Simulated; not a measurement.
Coulomb parameter of the 6d shell of the bohrium ion Bh3+ in the model configuration [Rn] 5f14 6d3 7s1, as a second difference U = [E(n + 0.5) + E(n - 0.5) - 2 E(n)] / (0.5)^2 with all orbitals relaxed. "Bare": the charge of the atom changes with n. "Screened": the 7s shell takes up the change at fixed total charge, which measures U(6d,6d) + U(7s,7s) - 2 U(6d,7s). Method: scalar-relativistic Kohn-Sham, SCAN, spin-unpolarised, spherical densities, finite nucleus; meta-GGA in the generalised Kohn-Sham scheme; Fermi nuclear charge, rms radius 5.97 fm (estimated from 0.836 A^(1/3) + 0.57 fm); computed with a radial shooting solver on a logarithmic mesh with Libxc functionals.

case,configuration,E - E(n) (eV)
start,[Rn] 5f14 6d3 7s1,0.000
bare +0.5,[Rn] 5f14 6d3.5 7s1,-14.962
bare -0.5,[Rn] 5f14 6d2.5 7s1,17.758
screened +0.5,[Rn] 5f14 6d3.5 7s0.5,-0.123
screened -0.5,[Rn] 5f14 6d2.5 7s1.5,0.178

U(bare) = 11.184 eV, U(screened by 7s) = 0.217 eV, against the Slater integral F0(6d,6d) = 13.201 eV with frozen orbitals.

Cost: 5 timed runs behind this took 0.23 s of wall time each, on one thread (processor not recorded).
